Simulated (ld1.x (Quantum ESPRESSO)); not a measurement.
## thulium ultrasoft: all-electron and pseudo phase curves

ld1.x (Quantum ESPRESSO) 7.5 input, shortened:

```
&input
   title='Tm', zed=69., rel=1, dft='PZ', iswitch=3,
   config='[Xe] 4f12 5d1 5f-2 6s1 6p0'
 /
 &inputp
   pseudotype=3, tm=.true., lloc=-1, rcloc=1.80,
   nlcc=.false.,
   which_augfun='PSQ', rmatch_augfun=1.95
 /
7
5S  1  0   2.00   0.00  1.85  2.40  0.0
6S  2  0   1.00   0.00  1.85  2.40  0.0
5P  2  1   6.00   0.00  2.35  2.50  0.0
6P  3  1   0.00   0.00  2.35  2.50  0.0
5D  3  2   1.00   0.00  2.90  3.20  0.0
5D  3  2   0.00   0.75  2.90  3.20  0.0
5F  4  3  -2.00  -0.05  2.65  3.15  0.0
 &test
   configts(1)='5s2 5p6 5d1 6s1 6p0'
 /
```

The phase is arctan(r·u′/u) with u = r·R(r), unwrapped; energies in Ry, scanned from -7 to 5 Ry. A pole is an energy at which the radial function vanishes at the test radius. The pseudo phase is shifted by a multiple of π to meet the all-electron one at the reference energy, and phase errors are pseudo minus all-electron; the curves can meet again beyond the range given. Levels narrower than the energy grid can be missing from the lists of poles. n/a: not evaluated, since a narrow level or a reset projector energy made the automatic matching unsafe.

Problem. For each channel, where are the poles, and over which energies does the pseudopotential scatter like the atom?

Solution.

| channel | radius (bohr) | reference energy (Ry) | poles, all-electron | poles, pseudo | unbroken range about the reference energy with phases within 0.05 rad | phase error 1 Ry above the reference energy (rad) |
| --- | --- | --- | --- | --- | --- | --- |
| s | 3.48 | -0.75 | -4.74, 0.29 | -4.74, 0.29 | below 2.3 | +0.000 |
| p | 3.48 | -0.45 | -2.71, 1.28 | -4.03, -2.71, 1.19 | -4.0 to 2.2 | -0.008 |
| d | 3.48 | -0.61 | -0.31, 3.12 | -0.19, 2.13 | -0.7 to -0.5 | -0.028 |
| f | 3.48 | -0.05 | 1.91 | 1.74 | n/a | n/a |

The ghost test of this file was not conclusive. Its overlap operator is not positive definite in a basis up to 400 Ry (lowest eigenvalue p -0.32, d -2.88), so the file is unfit for use: the generalised eigenproblem breaks down once the basis is large enough, and its test numbers describe a broken file.

Phases in the p channel:

```csv
E (Ry),all-electron,pseudo
-7.00,1.454,4.596
-6.74,1.452,4.594
-6.48,1.449,4.591
-6.22,1.446,4.588
-5.96,1.443,4.585
-5.70,1.439,4.581
-5.44,1.436,4.578
-5.18,1.431,4.574
-4.92,1.427,4.569
-4.66,1.422,4.565
-4.40,1.416,4.560
-4.14,1.409,4.561
-3.88,1.402,1.394
-3.62,1.392,1.389
-3.36,1.380,1.377
-3.10,1.360,1.358
-2.84,1.274,1.272
-2.58,-1.734,-1.735
-2.32,-1.779,-1.780
-2.06,-1.807,-1.808
-1.80,-1.837,-1.838
-1.54,-1.876,-1.877
-1.28,-1.931,-1.932
-1.02,-2.018,-2.019
-0.76,-2.179,-2.180
-0.50,-2.552,-2.552
-0.24,-3.406,-3.408
0.02,-4.120,-4.126
0.28,-4.409,-4.416
0.54,-4.544,-4.553
0.80,-4.623,-4.633
1.06,-4.677,-4.689
1.32,-4.718,-4.734
1.58,-4.754,-4.774
1.84,-4.787,-4.815
2.10,-4.822,-4.862
2.36,-4.861,-4.925
2.62,-4.911,-5.024
2.88,-4.984,-5.224
3.14,-5.109,-5.786
3.40,-5.381,-6.891
3.66,-6.126,-7.391
3.92,-7.061,-7.571
4.18,-7.430,-7.661
4.44,-7.582,-7.715
4.70,-7.663,-7.751
4.96,-7.714,-7.778
```

Time and hardware: the calculation behind this needed 2.4 s of wall time on one thread (processor not recorded).
